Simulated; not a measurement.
The numbers below are computed, except where a source is named.
All-electron atom: Bh4+ in [Rn] 5f14 6d3.

Code: a radial shooting solver on a logarithmic mesh with Libxc functionals. Model: scalar-relativistic Kohn-Sham, SOGGA, spin-polarised, spherical densities, point nucleus; open shells are filled with parallel spins first (spin-orbit coupling, left out, can overturn this in heavy ions).

Energy parts (hartree):
| part | energy |
|---|---|
| total | -41555.5896 |
| kinetic | 53630.3539 |
| electron-nucleus | -109416.7107 |
| Hartree | 14845.8172 |
| exchange-correlation | -615.0499 |

Orbitals (lengths in bohr, moments of r in powers of bohr; r(max) is where P^2 peaks; r(90%) holds 90 % of the orbital's charge):
[
 {"orbital": "1s down", "occ.": "1", "eigenvalue (hartree)": "-6276.156", "<r^4>": "8.170e-08", "r(90%)": "0.0201", "r(max)": "0.005886"},
 {"orbital": "1s up", "occ.": "1", "eigenvalue (hartree)": "-6276.156", "<r^4>": "8.170e-08", "r(90%)": "0.0201", "r(max)": "0.005886"},
 {"orbital": "2s up", "occ.": "1", "eigenvalue (hartree)": "-1250.832", "<r^4>": "0.00001028", "r(90%)": "0.0704", "r(max)": "0.03730"},
 {"orbital": "2s down", "occ.": "1", "eigenvalue (hartree)": "-1250.828", "<r^4>": "0.00001028", "r(90%)": "0.0704", "r(max)": "0.03730"},
 {"orbital": "2p up", "occ.": "3", "eigenvalue (hartree)": "-964.4692", "<r^4>": "0.00001161", "r(90%)": "0.0725", "r(max)": "0.03390"},
 {"orbital": "2p down", "occ.": "3", "eigenvalue (hartree)": "-964.4662", "<r^4>": "0.00001161", "r(90%)": "0.0725", "r(max)": "0.03390"},
 {"orbital": "3s up", "occ.": "1", "eigenvalue (hartree)": "-331.6595", "<r^4>": "0.0003645", "r(90%)": "0.171", "r(max)": "0.1073"},
 {"orbital": "3s down", "occ.": "1", "eigenvalue (hartree)": "-331.6584", "<r^4>": "0.0003645", "r(90%)": "0.171", "r(max)": "0.1073"},
 {"orbital": "3p up", "occ.": "3", "eigenvalue (hartree)": "-254.8424", "<r^4>": "0.0005123", "r(90%)": "0.187", "r(max)": "0.1147"},
 {"orbital": "3p down", "occ.": "3", "eigenvalue (hartree)": "-254.8412", "<r^4>": "0.0005123", "r(90%)": "0.187", "r(max)": "0.1147"},
 {"orbital": "3d up", "occ.": "5", "eigenvalue (hartree)": "-204.6474", "<r^4>": "0.0004078", "r(90%)": "0.177", "r(max)": "0.09468"},
 {"orbital": "3d down", "occ.": "5", "eigenvalue (hartree)": "-204.6452", "<r^4>": "0.0004078", "r(90%)": "0.177", "r(max)": "0.09468"},
 {"orbital": "4s up", "occ.": "1", "eigenvalue (hartree)": "-93.13707", "<r^4>": "0.006898", "r(90%)": "0.355", "r(max)": "0.2379"},
 {"orbital": "4s down", "occ.": "1", "eigenvalue (hartree)": "-93.13440", "<r^4>": "0.006898", "r(90%)": "0.355", "r(max)": "0.2379"},
 {"orbital": "4p up", "occ.": "3", "eigenvalue (hartree)": "-68.28609", "<r^4>": "0.01078", "r(90%)": "0.397", "r(max)": "0.2633"},
 {"orbital": "4p down", "occ.": "3", "eigenvalue (hartree)": "-68.28363", "<r^4>": "0.01078", "r(90%)": "0.397", "r(max)": "0.2633"},
 {"orbital": "4d up", "occ.": "5", "eigenvalue (hartree)": "-49.16496", "<r^4>": "0.01313", "r(90%)": "0.419", "r(max)": "0.2658"},
 {"orbital": "4d down", "occ.": "5", "eigenvalue (hartree)": "-49.16204", "<r^4>": "0.01313", "r(90%)": "0.419", "r(max)": "0.2658"},
 {"orbital": "4f up", "occ.": "7", "eigenvalue (hartree)": "-30.72627", "<r^4>": "0.01240", "r(90%)": "0.415", "r(max)": "0.2251"},
 {"orbital": "4f down", "occ.": "7", "eigenvalue (hartree)": "-30.72354", "<r^4>": "0.01240", "r(90%)": "0.415", "r(max)": "0.2251"},
 {"orbital": "5s up", "occ.": "1", "eigenvalue (hartree)": "-24.01811", "<r^4>": "0.1044", "r(90%)": "0.696", "r(max)": "0.4776"},
 {"orbital": "5s down", "occ.": "1", "eigenvalue (hartree)": "-24.01183", "<r^4>": "0.1044", "r(90%)": "0.697", "r(max)": "0.4776"},
 {"orbital": "5p up", "occ.": "3", "eigenvalue (hartree)": "-15.88178", "<r^4>": "0.1873", "r(90%)": "0.807", "r(max)": "0.5431"},
 {"orbital": "5p down", "occ.": "3", "eigenvalue (hartree)": "-15.87634", "<r^4>": "0.1873", "r(90%)": "0.807", "r(max)": "0.5431"},
 {"orbital": "5d up", "occ.": "5", "eigenvalue (hartree)": "-9.09008", "<r^4>": "0.3382", "r(90%)": "0.938", "r(max)": "0.6003"},
 {"orbital": "5d down", "occ.": "5", "eigenvalue (hartree)": "-9.08449", "<r^4>": "0.3370", "r(90%)": "0.938", "r(max)": "0.6003"},
 {"orbital": "6s up", "occ.": "1", "eigenvalue (hartree)": "-5.16299", "<r^4>": "2.116", "r(90%)": "1.48", "r(max)": "0.9723"},
 {"orbital": "6s down", "occ.": "1", "eigenvalue (hartree)": "-5.13048", "<r^4>": "2.066", "r(90%)": "1.47", "r(max)": "0.9701"},
 {"orbital": "6p up", "occ.": "3", "eigenvalue (hartree)": "-3.14557", "<r^4>": "5.369", "r(90%)": "1.87", "r(max)": "1.187"},
 {"orbital": "6p down", "occ.": "3", "eigenvalue (hartree)": "-3.08104", "<r^4>": "5.198", "r(90%)": "1.86", "r(max)": "1.180"},
 {"orbital": "5f up", "occ.": "7", "eigenvalue (hartree)": "-2.87081", "<r^4>": "1.171", "r(90%)": "1.27", "r(max)": "0.6862"},
 {"orbital": "5f down", "occ.": "7", "eigenvalue (hartree)": "-2.85487", "<r^4>": "1.122", "r(90%)": "1.26", "r(max)": "0.6857"},
 {"orbital": "6d up", "occ.": "3", "eigenvalue (hartree)": "-1.58769", "<r^4>": "20.89", "r(90%)": "2.65", "r(max)": "1.570"},
 {"orbital": "6d down", "occ.": "0", "eigenvalue (hartree)": "-1.49464", "<r^4>": "21.14", "r(90%)": "2.66", "r(max)": "1.553"}
]

The highest occupied level is 6d up at -43.203 eV. Spin moment in Bohr magnetons: 3.

The calculation behind this took 0.44 s of wall time on one thread (processor not recorded).
